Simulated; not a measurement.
The numbers below are computed, except where a source is named.
Kinetic energies: the exact non-interacting value of the Kohn-Sham orbitals and orbital-free approximations, as 100 (|E| - |E exact|)/|E exact|, negative where the magnitude is too small. Species: Be [He] 2s2; Xe [Xe]. Level of theory: non-relativistic Kohn-Sham, LDA (Slater exchange, Perdew-Wang correlation), spin-polarised, spherical densities, point nucleus (a radial shooting solver on a logarithmic mesh with Libxc functionals). Every spin shell is full or empty, so the densities are truly spherical. Functionals are evaluated on that one density, not self-consistently.

functional            Be       Xe
exact (hartree)  14.3088  7225.10
Thomas-Fermi      -10.26    -5.19
von Weizsacker     -6.60   -59.52
TF + vW           +83.14   +35.29
TF + vW/9          +0.12    -0.69
TF + vW/5          +8.42    +2.91
revAPBEK           +0.92    +0.27
Pearson            -4.20    -0.91
LKT               +54.18   +18.58
PG1               +46.76   +14.57

Time and hardware: of two timed runs behind this, the shorter needed 0.09 s of wall time and the longer 0.24 s, on one thread (processor not recorded).
